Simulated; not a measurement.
Isolated molecules relaxed with PBE0-D4/def2-TZVP; ΔE leaves out vibrations. CBS: MP2 limit from def2 TZ/QZ plus the TZ coupled-cluster correction, frozen cores. Functionals use def2-TZVPP. B3LYP here is the variant with VWN-RPA as its local correlation; programs differ in this. Each species was taken in one conformer, which may not be the lowest.

Consider the redistribution: `BSC` + `C=[C]([AlH2])BO` → `B[C](=C)[AlH2]` + `CSBO`.

```tsv
level	ΔE (kJ/mol)
LDA (SPW92)	39.1
B3LYP-D4	31.0
PBE0	31.5
CCSD/CBS(def2)	29.3
```

Task: What does CCSD(T)/CBS give? (Best estimate.)

Result: Computed: +30.8 kJ/mol. The listed levels differ from it by 8.3, 0.2, 0.7, -1.5 kJ/mol.

Largest T1 diagnostic among the species: 0.014.

From BLYP to BHLYP (50 % exact exchange), in def2-TZVPP and without D4, ΔE moves by −5.7 kJ/mol. Leaving LDA and LC-ωPBE aside and taking each functional with its dispersion term where it has one, the values, not all of them listed here, spread over 7.8 kJ/mol, from BHLYP-D4 to PBE-D4. LDA lies +4.1 kJ/mol from PBE without D4.

CCSD(T)/CBS has its own doubt, a few kJ/mol and more with outer-core shells, so smaller differences from it don't rank the levels.

Wall-clock times of runs on species here (8 to 11 atoms): PBE-D4/def2-TZVPP single point (4 runs), 1.6 to 3.5 s each; PBE0-D4/def2-TZVP vibrational analysis (4 runs), 47 s to 2.8 min each. They ran on 2 to 4 threads of Arm Neoverse V1 or Arm Neoverse V2 (where recorded). Some hosts were shared, so the times are rough. The program was a development build.
